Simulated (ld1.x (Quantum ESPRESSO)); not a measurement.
**protactinium (Pa): ultrasoft pseudisation with PBE, fully relativistic reference atom.**

- Element: protactinium (Pa)
- Generator: ld1.x (Quantum ESPRESSO) 7.5
- Type: ultrasoft
- Functional: PBE
- Relativity: fully relativistic
- Frozen core: [Xe] 4f14 5d10
- Valence charge: 13
- Reference configuration: 5f2 6s2 6p6 6d1 7s2 7p0
- Partial waves: 6s (bound): rcut 1.90, rcutus 2.30 bohr; 7s (bound): rcut 1.90, rcutus 2.30 bohr; 6p (bound): rcut 2.40, rcutus 2.70 bohr; 7p (bound, empty): rcut 2.40, rcutus 2.70 bohr; 6d (bound): rcut 3.45, rcutus 4.50 bohr; 6d channel at 0.35 Ry: rcut 3.45, rcutus 4.50 bohr; 5f (bound): rcut 1.15, rcutus 1.55 bohr; 5f channel at 0.75 Ry: rcut 1.15, rcutus 1.55 bohr
- Local potential: all-electron potential smoothed inside 2.15 bohr (lloc = -2)
- Core correction: a·sin(br)/r model core, default radius (core density twice the valence density)
- Augmentation charge: PSQ, inside the norm-conserving radii

Open shells are filled in proportion to 2j + 1 (rel_dist='average').

All-electron outer shells of the reference configuration (PBE, scalar-relativistic, ld1.x):

```json
{"shell": "5p", "level (eV)": "-196.92", "outermost node (bohr)": "0.41", "outermost maximum (bohr)": "0.71"}
{"shell": "5d", "level (eV)": "-93.11", "outermost node (bohr)": "0.43", "outermost maximum (bohr)": "0.82"}
{"shell": "6s", "level (eV)": "-45.67", "outermost node (bohr)": "0.80", "outermost maximum (bohr)": "1.39"}
{"shell": "6p", "level (eV)": "-22.40", "outermost node (bohr)": "0.91", "outermost maximum (bohr)": "1.65"}
{"shell": "7s", "level (eV)": "-4.16", "outermost node (bohr)": "1.79", "outermost maximum (bohr)": "3.54"}
{"shell": "6d", "level (eV)": "-2.37", "outermost node (bohr)": "1.10", "outermost maximum (bohr)": "2.46"}
{"shell": "5f", "level (eV)": "-2.35", "outermost node (bohr)": "0.45", "outermost maximum (bohr)": "1.11"}
{"shell": "7p", "level (eV)": "-1.16", "outermost node (bohr)": "2.27", "outermost maximum (bohr)": "5.02"}
```

Question: Is a potential produced?

Answer: No. ld1.x (Quantum ESPRESSO) 7.5 stopped with "chargeps: negative rho": the spherical valence density built from the smooth waves and the augmentation charge turned negative at some radius.

Run time: the run behind this lasted 0.25 s of wall time on one thread (processor not recorded).
